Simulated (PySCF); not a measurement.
## Finite-field polarisability of Si²⁺ (silicon, charge +2)

[Ne] 3s2, closed-shell 1S. Computed with PySCF 2.14 in dyall-av3z, with the non-relativistic Hamiltonian (point nucleus). Frozen: [Ne]. Energy changes in a uniform field (μhartree):

```csv
axis,F (au),HF,MP2,CCSD,CCSD(T)
x,0.004,-100.425,-97.469,-96.085,-96.085
x,0.008,-401.716,-389.895,-384.363,-384.363
```

Derive α along x at CCSD(T) from the two fields.

With ΔE = −αF²/2 − γF⁴/24, α = −(16 ΔE(F) − ΔE(2F))/(6F²) = 12.01 bohr³.

And the mean polarisability at each level?

HF 12.55, MP2 12.18, CCSD 12.01, CCSD(T) 12.01 bohr³.
